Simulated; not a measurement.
Question: Species: Db2+. Configuration: [Rn] 5f14 6d2 7s0.5 6f0.5 (fractional occupations, a model configuration). All-electron calculation, Dirac Kohn-Sham, revPBE, spin-unpolarised, spherical densities, finite nucleus; open shells fill j = l - 1/2 first; Fermi nuclear charge, rms radius 5.96 fm (estimated from 0.836 A^(1/3) + 0.57 fm). Program: a radial shooting solver on a logarithmic mesh with Libxc functionals. Some entries of the table are withheld. Estimate them.

orbital,occ.,eigenvalue (eV),<r> (bohr),<1/r> (bohr^-1)
1s1/2,2,-161097.4,0.01106,159.1
2s1/2,2,-31755.51,0.04547,41.68
2p1/2,2,-30833.49,0.03592,(1)
2p3/2,4,-23262.32,0.04810,(2)
3s1/2,2,-8356.687,0.1195,14.85
3p1/2,2,-7917.742,0.1111,14.82
3p3/2,4,-6114.432,0.1328,10.75
3d3/2,4,-5426.876,0.1136,10.65
3d5/2,6,-5094.969,0.1197,9.961
4s1/2,2,-2304.413,0.2570,6.357
4p1/2,2,-2095.279,0.2531,6.262
4p3/2,4,-1595.182,0.2937,4.873
4d3/2,4,-1267.534,0.2861,4.703
4d5/2,6,-1181.626,0.2974,4.459
4f5/2,6,-750.1429,(3),4.233
4f7/2,8,-725.6104,(4),4.142
5s1/2,2,-566.1215,0.5163,(5)
5p1/2,2,-476.6494,0.5285,2.802
5p3/2,4,-341.6018,0.6119,2.263
5d3/2,4,-211.0296,0.6599,2.048
5d5/2,6,-191.3497,0.6872,1.947
6s1/2,2,-102.2005,(6),1.229
6p1/2,2,(7),1.218,1.108
6p3/2,4,(8),1.474,0.8783
5f5/2,6,-44.0100,0.8864,1.486
5f7/2,8,-40.6727,0.9123,1.443
7s1/2,0.5,-21.6907,2.740,0.4640
6d3/2,2,-20.9281,2.065,0.6157
6d5/2,0,-19.3818,2.187,0.5782
6f5/2,0.5,-5.6236,5.921,(9)
6f7/2,0,-5.6021,5.964,(10)

Answer: 
(1) 2p1/2 <1/r> (bohr^-1): 41.91
(2) 2p3/2 <1/r> (bohr^-1): 26.61
(3) 4f5/2 <r> (bohr): 0.2781
(4) 4f7/2 <r> (bohr): 0.2834
(5) 5s1/2 <1/r> (bohr^-1): 2.910
(6) 6s1/2 <r> (bohr): 1.113
(7) 6p1/2 eigenvalue (eV): -73.7411
(8) 6p3/2 eigenvalue (eV): -50.9073
(9) 6f5/2 <1/r> (bohr^-1): 0.1994
(10) 6f7/2 <1/r> (bohr^-1): 0.1979

Timing: the calculation behind this took 0.32 s of wall time on one thread (processor not recorded).
